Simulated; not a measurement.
Reactions of CH6BClGeO (`ClBC[O][GeH3]`).

Computed with an electronic-structure code on PBE0-D4/def2-TZVP structures; ΔE is electronic, products minus reactants. CBS: MP2 limit from def2 TZ/QZ plus the TZ coupled-cluster correction, frozen cores. This one scheme is used for every species. DFT in def2-TZVPP. For Ge, Se outer-core shells are correlated without core-valence functions, which leaves a few kJ/mol of doubt a bond. Scalar relativity is left out up to krypton. Each species was taken in one conformer, which may not be the lowest.

```
                                                        reaction  MP2/CBS(def2) (kJ/mol)  B2PLYP (kJ/mol)  ωB97M-V (kJ/mol)  PBE-D4 (kJ/mol)  CCSD(T)/CBS(def2) (kJ/mol)
                   `ClBC[O][GeH3]` + NH₃ → `NBCl` + `C[O][GeH3]`                    -137             -143              -137             -135                        -135
   `ClBC[O][GeH3]` + `OC(F)(F)F` → `FC(F)(F)OBCl` + `C[O][GeH3]`                    -117             -121              -116             -110                        -117
`ClBC[O][GeH3]` + `N[SiH](F)F` → `F[SiH](F)[NH][GeH3]` + `OCBCl`                       3                7                 4                1                           3
                  `ClBC[O][GeH3]` + H₂S → `SCBCl` + `[OH][GeH3]`                     -54              -45               -44              -44                         -46
                  `ClBC[O][GeH3]` + H₂S → `[SH][GeH3]` + `OCBCl`                     -31              -28               -30              -39                         -29
              `ClBC[O][GeH3]` + H₂Se → `ClB[SeH]` + `C[O][GeH3]`                     -84              -78               -70              -79                         -78
                  `ClBC[O][GeH3]` + NH₃ → `NCBCl` + `[OH][GeH3]`                     -21              -19               -19              -20                         -18
 `ClBC[O][GeH3]` + `OCC(F)(F)F` → `FC(F)(F)COBCl` + `C[O][GeH3]`                    -135             -140              -134             -129                        -134
               `ClBC[O][GeH3]` + `CCO` → `CCOBCl` + `C[O][GeH3]`                    -150             -154              -148             -144                        -148
   `ClBC[O][GeH3]` + `CN[SiH3]` → `C[N]([SiH3])[GeH3]` + `OCBCl`                       0               10                 6                2                           2
```

Largest T1 diagnostic: 0.012, for `FC(F)(F)COBCl`.

Wall-clock times of runs on species here (3 to 13 atoms): PBE-D4/def2-TZVPP single point (22 runs), 0.2 to 18 s each on 2 to 4 threads, plus one NVIDIA H100 GPU for one of the runs; B97M-V/def2-TZVPP single point (19 runs), 0.55 to 23 s each on 2 to 4 threads, plus one NVIDIA H100 GPU for one of the runs; PBE0-D4/def2-TZVP relaxation (22 runs), 0.6 s to 3 min each on 2 to 4 threads, plus one NVIDIA H100 GPU for 2 of the runs; PBE0-D4/def2-TZVP vibrational analysis (18 runs), 2.9 s to 9.5 min each on 2 to 4 threads. They ran on various AMD EPYC, Arm Neoverse and Intel Xeon processors (where recorded). Some hosts and some GPUs were shared with other jobs. The program was a development build.
